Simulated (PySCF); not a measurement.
C2H9AlO, neutral, multiplicity 1.

```xyz
13

Al    -1.5514    -0.0268     0.0000
H     -1.8850     0.7090     1.3793
H     -1.8850     0.7090    -1.3793
H     -1.6189    -1.6286     0.0000
C      1.1659    -0.0488    -1.2011
O      0.4406     0.2266     0.0000
C      1.1659    -0.0488     1.2011
H      1.4050    -1.1233    -1.2675
H      0.5221     0.2440    -2.0392
H      2.0932     0.5451    -1.2135
H      2.0932     0.5451     1.2135
H      1.4050    -1.1233     1.2675
H      0.5221     0.2440     2.0392
```

Geometry optimised at B3LYP-D3(BJ)/def2-SVP. The structure was generated by enumeration; whether it is a known compound was not checked.

All values below come from PySCF with HF/pcSseg-1. Non-relativistic, no solvent.

Computed absolute GIAO shielding of each atom: isotropic value and principal components (ppm):
```tsv
atom	σ(iso)	σ11	σ22	σ33	span
Al1	450.4	431.3	456.5	463.4	32.1
H2	28.0	24.8	27.1	32.1	7.2
H3	28.0	24.8	27.1	32.1	7.2
H4	28.0	25.0	27.0	31.9	7.0
C5	133.2	104.6	107.8	187.3	82.7
O6	358.5	331.7	364.2	379.5	47.9
C7	133.2	104.6	107.8	187.3	82.7
H8	28.4	25.0	26.0	34.3	9.3
H9	27.5	22.9	26.3	33.3	10.4
H10	28.4	24.7	25.9	34.7	10.0
H11	28.4	24.7	25.9	34.7	10.0
H12	28.4	25.0	26.0	34.3	9.3
H13	27.5	22.9	26.3	33.3	10.4
```
